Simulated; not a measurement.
Reactions of BrGaH2OS, SMILES `[OH][Ga]([SH])[Br]`.

Program: an electronic-structure code. Geometries: PBE0-D4/def2-TZVP. ΔE: electronic, gas phase. CCSD(T)/CBS is the MP2 limit (def2-TZVPP, def2-QZVPP) plus CCSD(T) − MP2 in def2-TZVPP, frozen cores. This one scheme is used for every species. DFT in def2-TZVPP. Open shells (•) are unrestricted, without spin–orbit coupling. For Br, Ga outer-core shells are correlated without core-valence functions, which leaves a few kJ/mol of doubt a bond. Scalar relativity is left out up to krypton. Each species was taken in one conformer, which may not be the lowest.

```json
{"reaction": "`[OH][Ga]([SH])[Br]` + H₂S → `[OH][Ga]([SH])[SH]` + HBr", "HF/CBS(def2) (kcal/mol)": "11.8", "B2PLYP (kcal/mol)": "9.0", "MP2/CBS(def2) (kcal/mol)": "8.5", "r2SCAN-D4 (kcal/mol)": "8.3", "CCSD(T)/CBS(def2) (kcal/mol)": "8.4"}
{"reaction": "`[OH][Ga]([SH])[Br]` → `[OH][Ga][Br]`• + `[SH]`•", "HF/CBS(def2) (kcal/mol)": "58.6", "B2PLYP (kcal/mol)": "79.5", "MP2/CBS(def2) (kcal/mol)": "91.0", "r2SCAN-D4 (kcal/mol)": "80.7", "CCSD(T)/CBS(def2) (kcal/mol)": "86.8"}
{"reaction": "`[OH][Ga]([SH])[Br]` + CH₄ → `[CH3][Ga]([SH])[Br]` + H₂O", "HF/CBS(def2) (kcal/mol)": "16.1", "B2PLYP (kcal/mol)": "14.4", "MP2/CBS(def2) (kcal/mol)": "11.7", "r2SCAN-D4 (kcal/mol)": "13.9", "CCSD(T)/CBS(def2) (kcal/mol)": "11.8"}
{"reaction": "`[OH][Ga]([SH])[Br]` + HCl → `[OH][Ga]([Cl])[Br]` + H₂S", "HF/CBS(def2) (kcal/mol)": "-9.6", "B2PLYP (kcal/mol)": "-6.7", "MP2/CBS(def2) (kcal/mol)": "-5.5", "r2SCAN-D4 (kcal/mol)": "-6.3", "CCSD(T)/CBS(def2) (kcal/mol)": "-5.7"}
{"reaction": "`[OH][Ga]([SH])[Br]` + CH₃OH → `C[O][Ga]([OH])[SH]` + HBr", "HF/CBS(def2) (kcal/mol)": "19.3", "B2PLYP (kcal/mol)": "16.5", "MP2/CBS(def2) (kcal/mol)": "17.1", "r2SCAN-D4 (kcal/mol)": "16.8", "CCSD(T)/CBS(def2) (kcal/mol)": "16.6"}
{"reaction": "`[OH][Ga]([SH])[Br]` + H₂O → `[OH][Ga]([OH])[SH]` + HBr", "HF/CBS(def2) (kcal/mol)": "17.2", "B2PLYP (kcal/mol)": "15.3", "MP2/CBS(def2) (kcal/mol)": "17.1", "r2SCAN-D4 (kcal/mol)": "15.9", "CCSD(T)/CBS(def2) (kcal/mol)": "16.5"}
{"reaction": "`[OH][Ga]([SH])[Br]` + H–F → `[OH][Ga]([F])[Br]` + H₂S", "HF/CBS(def2) (kcal/mol)": "-2.5", "B2PLYP (kcal/mol)": "0.5", "MP2/CBS(def2) (kcal/mol)": "4.8", "r2SCAN-D4 (kcal/mol)": "1.4", "CCSD(T)/CBS(def2) (kcal/mol)": "3.7"}
{"reaction": "`[OH][Ga]([SH])[Br]` + `CNC` → `C[N](C)[Ga]([OH])[SH]` + HBr", "HF/CBS(def2) (kcal/mol)": "27.1", "B2PLYP (kcal/mol)": "22.1", "MP2/CBS(def2) (kcal/mol)": "20.0", "r2SCAN-D4 (kcal/mol)": "22.0", "CCSD(T)/CBS(def2) (kcal/mol)": "20.0"}
{"reaction": "`[OH][Ga]([SH])[Br]` + `O[SiH3]` → `[OH][Ga]([Br])[O][SiH3]` + H₂S", "HF/CBS(def2) (kcal/mol)": "1.2", "B2PLYP (kcal/mol)": "3.5", "MP2/CBS(def2) (kcal/mol)": "4.4", "r2SCAN-D4 (kcal/mol)": "4.8", "CCSD(T)/CBS(def2) (kcal/mol)": "3.8"}
{"reaction": "`[OH][Ga]([SH])[Br]` + HBr → `[OH][Ga]([Br])[Br]` + H₂S", "HF/CBS(def2) (kcal/mol)": "-12.1", "B2PLYP (kcal/mol)": "-9.4", "MP2/CBS(def2) (kcal/mol)": "-8.8", "r2SCAN-D4 (kcal/mol)": "-8.9", "CCSD(T)/CBS(def2) (kcal/mol)": "-8.7"}
```

Largest T1 diagnostic: 0.014, for `[OH][Ga][Br]`•.

Wall-clock times of runs on species here (2 to 14 atoms): PBE0-D4/def2-TZVPP single point (21 runs), 0.15 to 8.5 s each on 2 to 4 threads, plus one NVIDIA H100 GPU for one of the runs; r2SCAN-D4/def2-TZVPP single point (21 runs), 0.45 to 9.1 s each on 2 to 4 threads, plus one NVIDIA H100 GPU for one of the runs; CCSD(T)/def2-QZVPP single point (9 runs), 0.75 to 87 s each on 2 threads, plus one NVIDIA H100 GPU for one of the runs; MP2/def2-QZVPP single point (12 runs), 3.9 to 34 s each on 2 to 4 threads, plus one NVIDIA H100 GPU for 3 of the runs; PBE0-D4/def2-TZVP relaxation (21 runs), 0.6 to 86 s each on 2 to 4 threads, plus one NVIDIA H100 GPU for 3 of the runs; PBE0-D4/def2-TZVP vibrational analysis (18 runs), 0.8 s to 2.9 min each on 2 to 4 threads, plus one NVIDIA H100 GPU for one of the runs. They ran on various AMD EPYC and Intel Xeon processors (where recorded). Some hosts and some GPUs were shared, so the times are rough. The program was a development build.
